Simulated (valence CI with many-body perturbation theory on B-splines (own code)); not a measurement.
## E1 transitions of Ds CVI

Level of theory: relativistic CI+MBPT: three valence electrons over a frozen Dirac-Fock core [He], radial functions for each j: 11 s, 11 p, 10 d, 8 f, 5 g, 2 h, with the one-electron correlation potential Σ1 (screened to all orders), the two-electron term Σ2, the three-electron term Σ3, Breit, model QED; selected single and double excitations, second order for the rest, scaled by the run's own slope (own B-spline code, finite nucleus).

No measured spectrum was set against this ion. As an estimate, large intervals hold to a few tenths of a per cent, small ones and those within an open d or f shell to about a per cent.

Lines 201 to 250 of 531 in falling wavelength, among levels below 46230 eV, chosen from the strongest by gf and those to the six lowest levels. Wavelengths and rates use the calculated energies. Electric multipoles are in the length gauge, E1 and E2 with the static RPA response of the core. Weak lines are less certain than strong ones. Lines between different terms over intervals too small for the method are left out, as are lines whose strength nearly cancels. The highest levels of a list are the least certain.

Levels are named by their leading jj configuration (3d3/2^4 stands for four electrons in 3d with j = 3/2), which in mixed levels can hold well under half, so a name can repeat and another be missing. Letters in brackets count levels of one name in rising energy.

```csv
λ vac (Å),Upper,Lower,A (s⁻¹),S (a.u.) with core polarisation,S without
3.455,(2p1/2^2 5f7/2) J=7/2,(2p1/2^2 4d5/2) J=5/2,3.26e+14,5.30e-02,5.30e-02
3.455,(2s 2p1/2 5f7/2) J=5/2,(2s 2p1/2 4d5/2) J=3/2,2.88e+14,3.52e-02,3.52e-02
3.453,(2s 2p1/2 5f7/2) J=7/2 [b],(2s 2p1/2 4d5/2) J=5/2 [b],2.96e+14,4.80e-02,4.80e-02
3.452,(2s 2p1/2 5f7/2) J=5/2,(2s 2p1/2 4d5/2) J=5/2 [b],3.48e+13,4.24e-03,4.24e-03
3.450,(2s 2p1/2 5f7/2) J=7/2 [a],(2s 2p1/2 4d5/2) J=5/2 [a],3.21e+14,5.21e-02,5.21e-02
3.448,(2s 2p1/2 5f7/2) J=9/2,(2s 2p1/2 4d5/2) J=7/2,3.25e+14,6.57e-02,6.57e-02
3.447,(2s 2p1/2 5f7/2) J=7/2 [b],(2s 2p1/2 4d5/2) J=7/2,2.63e+13,4.26e-03,4.26e-03
3.446,(2s^2 5f7/2) J=7/2,(2s^2 4d5/2) J=5/2,3.14e+14,5.07e-02,5.07e-02
3.371,(2p1/2^2 5d3/2) J=3/2,(2p1/2^2 4p3/2) J=3/2,3.47e+13,2.62e-03,2.62e-03
3.367,(2s 2p1/2 5d3/2) J=5/2,(2s 2p1/2 4p3/2) J=5/2,2.92e+13,3.30e-03,3.30e-03
3.366,(2s 2p1/2 5d3/2) J=3/2 [a],(2s 2p1/2 4p3/2) J=3/2 [a],3.33e+13,2.51e-03,2.51e-03
3.360,(2s^2 5d3/2) J=3/2,(2s^2 4p3/2) J=3/2,3.46e+13,2.59e-03,2.59e-03
3.265,(2s 2p1/2 5f5/2) J=3/2,(2s 2p1/2 4d3/2) J=1/2,2.32e+14,1.59e-02,1.59e-02
3.262,(2s 2p1/2 5f5/2) J=5/2 [b],(2s 2p1/2 4d3/2) J=3/2 [b],2.53e+14,2.61e-02,2.61e-02
3.262,(2s 2p1/2 5f5/2) J=3/2,(2s 2p1/2 4d3/2) J=3/2 [b],7.37e+13,5.05e-03,5.05e-03
3.262,(2p1/2^2 5f5/2) J=5/2,(2p1/2^2 4d3/2) J=3/2,3.09e+14,3.17e-02,3.17e-02
3.259,(2s 2p1/2 5f5/2) J=5/2 [a],(2s 2p1/2 4d3/2) J=3/2 [a],3.02e+14,3.10e-02,3.10e-02
3.257,(2s^2 5f5/2) J=5/2,(2s^2 4d3/2) J=3/2,3.07e+14,3.14e-02,3.14e-02
3.257,(2s 2p1/2 5f5/2) J=7/2,(2s 2p1/2 4d3/2) J=5/2,3.07e+14,4.18e-02,4.18e-02
3.256,(2s 2p1/2 5f5/2) J=5/2 [b],(2s 2p1/2 4d3/2) J=5/2,5.02e+13,5.13e-03,5.13e-03
3.244,(2p1/2^2 5d5/2) J=5/2,(2p1/2^2 4p3/2) J=3/2,1.72e+14,1.74e-02,1.74e-02
3.242,(2s 2p1/2 5d5/2) J=3/2,(2s 2p1/2 4p3/2) J=1/2,1.29e+14,8.66e-03,8.66e-03
3.241,(2s 2p1/2 5d5/2) J=5/2 [b],(2s 2p1/2 4p3/2) J=3/2 [b],1.44e+14,1.46e-02,1.46e-02
3.240,(2s 2p1/2 5d5/2) J=3/2,(2s 2p1/2 4p3/2) J=3/2 [b],4.01e+13,2.70e-03,2.70e-03
3.240,(2s 2p1/2 5d5/2) J=7/2,(2s 2p1/2 4p3/2) J=5/2,1.68e+14,2.25e-02,2.25e-02
3.240,(2s 2p1/2 5d5/2) J=5/2 [a],(2s 2p1/2 4p3/2) J=3/2 [a],1.71e+14,1.72e-02,1.72e-02
3.239,(2s 2p1/2 5d5/2) J=5/2 [b],(2s 2p1/2 4p3/2) J=5/2,2.59e+13,2.61e-03,2.61e-03
3.236,(2s^2 5d5/2) J=5/2,(2s^2 4p3/2) J=3/2,1.72e+14,1.73e-02,1.73e-02
2.859,(2s 2p1/2 5p1/2) J=3/2,(2s 2p1/2 4s) J=1/2 [b],5.74e+13,2.65e-03,2.65e-03
2.854,(2p1/2^2 5p1/2) J=1/2,(2p1/2^2 4s) J=1/2,1.38e+14,3.16e-03,3.16e-03
2.847,(2s 2p1/2 5p1/2) J=3/2,(2s 2p1/2 4s) J=3/2,7.49e+13,3.41e-03,3.41e-03
2.846,(2s 2p1/2 5p1/2) J=1/2 [a],(2s 2p1/2 4s) J=1/2 [a],1.11e+14,2.52e-03,2.52e-03
2.838,(2s 2p1/2 5p1/2) J=1/2 [b],(2s 2p1/2 4s) J=3/2,1.10e+14,2.49e-03,2.49e-03
2.505,(2p1/2^2 5d3/2) J=3/2,(2p1/2^2 4p1/2) J=1/2,6.84e+13,2.12e-03,2.12e-03
2.503,(2s^2 5d3/2) J=3/2,(2s^2 4p1/2) J=1/2,6.86e+13,2.12e-03,2.12e-03
2.502,(2s 2p1/2 5d3/2) J=3/2 [a],(2s 2p1/2 4p1/2) J=1/2 [a],6.58e+13,2.04e-03,2.04e-03
2.501,(2s 2p1/2 5d3/2) J=5/2,(2s 2p1/2 4p1/2) J=3/2,6.84e+13,3.17e-03,3.17e-03
1.880,(2s 2p1/2 4p1/2) J=3/2,(2s 2p1/2 3d3/2) J=5/2,1.54e+14,2.02e-03,2.02e-03
1.875,(2s 2p1/2 4s) J=3/2,(2s 2p1/2 3p3/2) J=3/2 [b],1.18e+14,1.53e-03,1.53e-03
1.874,(2p1/2^2 4s) J=1/2,(2p1/2^2 3p3/2) J=3/2,5.34e+14,3.47e-03,3.47e-03
1.873,(2s 2p1/2 4s) J=1/2 [a],(2s 2p1/2 3p3/2) J=3/2 [a],5.28e+14,3.43e-03,3.43e-03
1.872,(2s 2p1/2 4s) J=1/2 [b],(2s 2p1/2 3p3/2) J=1/2,2.29e+14,1.48e-03,1.48e-03
1.872,(2s 2p1/2 4s) J=3/2,(2s 2p1/2 3p3/2) J=5/2,4.06e+14,5.26e-03,5.26e-03
1.870,(2s^2 4s) J=1/2,(2s^2 3p3/2) J=3/2,5.44e+14,3.51e-03,3.51e-03
1.870,(2s 2p1/2 4s) J=1/2 [b],(2s 2p1/2 3p3/2) J=3/2 [b],3.03e+14,1.96e-03,1.96e-03
1.648,(2p1/2^2 4f5/2) J=5/2,(2p1/2^2 3d5/2) J=5/2,1.12e+14,1.49e-03,1.49e-03
1.646,(2s 2p1/2 4f5/2) J=5/2 [a],(2s 2p1/2 3d5/2) J=5/2 [a],1.05e+14,1.39e-03,1.39e-03
1.645,(2s^2 4f5/2) J=5/2,(2s^2 3d5/2) J=5/2,1.11e+14,1.46e-03,1.46e-03
1.645,(2s 2p1/2 4f5/2) J=7/2,(2s 2p1/2 3d5/2) J=7/2,1.03e+14,1.81e-03,1.81e-03
1.629,(2s 2p1/2 4f7/2) J=7/2 [a],(2s 2p1/2 3d5/2) J=5/2 [b],9.20e+13,1.57e-03,1.57e-03
```

The calculation behind this took 1.8 min on one thread of Arm Neoverse V1. The host was shared, so the time is rough.
